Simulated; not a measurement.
Two structures, one formula

The two ends of one reaction step of CH5F2NSi, singlet (PBE0-D4/def2-TZVP).

A:

```xyz
10
angstrom
Si -0.5184 -0.3967 -1.8453
F 0.3751 -1.6850 -1.3616
F -1.8684 -0.6612 -0.9514
H -0.2291 1.5767 -0.2389
N 0.2689 0.6912 -0.2595
C 0.2039 0.0271 1.0534
H 1.2311 0.9068 -0.5053
H -0.8387 -0.1888 1.2783
H 0.7419 -0.9166 0.9884
H 0.6339 0.6467 1.8425
```

B:

Si1  (-0.465, 0.035, -1.310)
F2  (-0.105, -1.403, -1.890)
F3  (-2.004, -0.094, -0.936)
H4  (-0.258, 1.025, -2.378)
N5  (0.413, 0.466, 0.057)
C6  (0.335, -0.156, 1.365)
H7  (1.187, 1.100, -0.060)
H8  (-0.582, -0.743, 1.437)
H9  (1.177, -0.828, 1.561)
H10  (0.300, 0.597, 2.156)
(Å)

Computed with an electronic-structure code (basis: def2-TZVPP); correlated methods freeze the cores. B3LYP uses VWN-RPA correlation.

Problem. Which structure is lower at CCSD(T), and by how much? (Judge from chemistry; the value comes from the calculation.)

Solution. Computed: B, by 31.73 kcal/mol (electronic energy, against the other). By their contacts, A is CH₅F₂NSi ([CH3][NH2][Si]([F])[F]) and B is CH₅F₂NSi ([CH3][NH][SiH]([F])[F]).

All methods give the same order:

```
      method  E(B) − E(A) (kcal/mol)
       SPW92                  -26.85
      PBE-D4                  -26.48
     BLYP-D4                  -26.44
   r2SCAN-D4                  -32.63
      B97M-V                  -30.99
     PBE0-D4                  -30.45
    B3LYP-D4                  -29.83
  r2SCAN0-D4                  -34.26
    BHLYP-D4                  -33.85
CAM-B3LYP-D4                  -31.55
     wB97X-V                  -32.04
     wB97M-V                  -28.86
      B2PLYP                  -31.99
    PBE-QIDH                  -34.28
  RPA on PBE                  -29.74
          HF                  -38.87
         MP2                  -34.54
        CCSD                  -32.72
     CCSD(T)                  -31.73
```

No T1 diagnostic of these runs exceeds 0.012.

Labels in which every atom is bracketed show which atoms are joined, not bond orders.

For scale, one of the runs: CCSD(T)/def2-TZVPP, 236 basis functions, launched by `dft run in.yaml --threads 4 --pin off --events-out ev --progress --plain --max-ram 9574MiB`. The run took 2.8 min on 4 CPU threads of an Intel Xeon (shared host), with 4.6 GiB of host memory at its peak.
